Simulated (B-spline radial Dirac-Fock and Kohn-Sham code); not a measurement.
Method: Dirac-Fock ΔSCF + Breit + QED. Computed with a B-spline atomic structure program. Free neutral atoms.

Question: Order these X-ray lines by photon energy, lowest first.
A. Pb Lβ15
B. Am Lη
C. Pu Lβ5
D. Am Lγ3
E. U Lα1
F. Am Lβ3

Answer: A (12595.9 eV), E (13612.8 eV), B (16810.4 eV), C (17947.8 eV), F (19104.3 eV), D (22641.8 eV).
